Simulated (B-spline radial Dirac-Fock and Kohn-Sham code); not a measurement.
Electron momentum distribution of Pa²⁶⁺: Compton profiles

System: the Pa²⁶⁺ ion, [Kr] 4d10 4f14 5s2 5p3.

Method: the impulse approximation on relativistic Hartree-Fock (Dirac-Fock) wave functions, averaged over the configuration. Computed with a B-spline atomic structure program. pz is in atomic units of momentum; subshell profiles are per electron, for a selection of subshells; open shells are spread over both j values by their weights.

```
 pz   J total   J 2s1/2   J 3s1/2   J 4d3/2   J 5p3/2
  0     3.568    0.0271    0.0592    0.0590     0.149
0.3     3.556    0.0271    0.0592    0.0590     0.149
0.4     3.547    0.0271    0.0591    0.0590     0.149
0.5     3.536    0.0271    0.0590    0.0590     0.148
0.6     3.521    0.0271    0.0589    0.0590     0.148
0.8     3.486    0.0270    0.0586    0.0590     0.147
  1     3.442    0.0270    0.0582    0.0590     0.145
1.2     3.389    0.0270    0.0578    0.0590     0.142
1.4     3.330    0.0269    0.0573    0.0590     0.138
1.6     3.265    0.0269    0.0567    0.0590     0.131
1.8     3.196    0.0268    0.0560    0.0590     0.124
  2     3.124    0.0268    0.0553    0.0589     0.115
2.5     2.943    0.0266    0.0532    0.0587    0.0878
  3     2.773    0.0264    0.0508    0.0582    0.0608
  4     2.488    0.0258    0.0451    0.0557    0.0250
  5     2.241    0.0251    0.0387    0.0506    0.0158
  7     1.707    0.0233    0.0261    0.0340    0.0131
 10     1.046    0.0200    0.0123    0.0118   0.00298
 15    0.5259    0.0139   0.00485   0.00250   0.00157
 20    0.2992   0.00854   0.00452   0.00228  0.000636
 30    0.1201   0.00252   0.00224  0.000956  0.000114
 40   0.05779  0.000869  0.000548  0.000263  9.91e-05
 60   0.01903  0.000643  0.000142  2.24e-05  2.91e-05
100  0.004478  0.000327  8.32e-05    < 1e-6  2.05e-06
```

J(0) = 3.568. The 5s1/2 subshell gives the largest part, 12 %.

Mean momentum ⟨p⟩ by subshell (a.u.): 1s1/2 109, 2s1/2 38.8, 2p1/2 50.3, 2p3/2 40.8, 3s1/2 19.3, 3p1/2 22.9, 3p3/2 20.1, 3d3/2 24.1, 3d5/2 23.3, 4s1/2 10.3, 4p1/2 11.6, 4p3/2 10.5, 4d3/2 11.8, 4d5/2 11.5, 4f5/2 12.6, 4f7/2 12.4, 5s1/2 5.77, 5p1/2 6.28, 5p3/2 5.85.
